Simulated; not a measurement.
Th LXXXVII, 4 electrons, occupied as [He] 2s2. Method: scalar-relativistic Kohn-Sham, SCAN, spin-polarised, spherical densities, finite nucleus; meta-GGA in the generalised Kohn-Sham scheme; Fermi nuclear charge, rms radius 5.7848 fm; computed with a radial shooting solver on a logarithmic mesh with Libxc functionals.

Unscreened Slater integrals over Kohn-Sham orbitals (cm^-1). They are taken over the spin-up orbitals.

\begin{tabular}{lr}
integral & value \\ \hline
F0(2s,2s) & 3479300 \\
F0(2s,1s) & 4970800 \\
G0(2s,1s) & 546530 \\
F0(1s,1s) & 1.4982e+07 \\
\end{tabular}

The run behind this took 0.13 s of wall time on one thread (processor not recorded).
